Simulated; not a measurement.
Reactions of BFGaH3O (`[BH2][Ga]([OH])[F]`).

Gas-phase electronic energies from the program, PBE0-D4/def2-TZVP geometries. CCSD(T)/CBS adds triple-zeta CCSD(T) − MP2 to the extrapolated MP2 energy (def2 sets, frozen cores). This one scheme is used for every species. For Ga, Ge outer-core shells are correlated without core-valence functions, which leaves a few kJ/mol of doubt a bond. Scalar relativity is left out up to krypton. One conformer a species, not always the lowest.

Question: Order these by ΔE at CCSD(T)/CBS, lowest first. (Best estimate.)
A. `[BH2][Ga]([OH])[F]` + `C=C=N` → `BN=C=C` + `[OH][GaH][F]`
B. `[BH2][Ga]([OH])[F]` + `[OH][Al]([OH])[F]` → `B[O][Al]([OH])[F]` + `[OH][GaH][F]`
C. `[BH2][Ga]([OH])[F]` + `O[SiH3]` → `[OH][Ga]([F])[O][SiH3]` + BH₃
D. `[BH2][Ga]([OH])[F]` + `[CH3][GeH2][F]` → `B[CH2][GeH2][F]` + `[OH][GaH][F]`
E. `[BH2][Ga]([OH])[F]` + `OC[SiH](F)F` → `BOC[SiH](F)F` + `[OH][GaH][F]`
F. `[BH2][Ga]([OH])[F]` + `C=C(S)Cl` → `BSC(=C)Cl` + `[OH][GaH][F]`

Answer: E (-148.4 kJ/mol), B (-135.8 kJ/mol), A (-121.3 kJ/mol), F (-97.9 kJ/mol), C (-55.9 kJ/mol), D (-15.9 kJ/mol).

Largest T1 diagnostic: 0.017, for `BN=C=C`.

Wall-clock times of runs on species here (4 to 11 atoms): PBE0-D4/def2-TZVP relaxation (15 runs), 2 to 38 s each; PBE0-D4/def2-TZVP vibrational analysis (12 runs), 3.5 s to 2.1 min each. They ran on 2 to 4 threads of various Arm Neoverse and Intel Xeon processors (where recorded). Some hosts were shared, so the times are rough. The program was a development build.
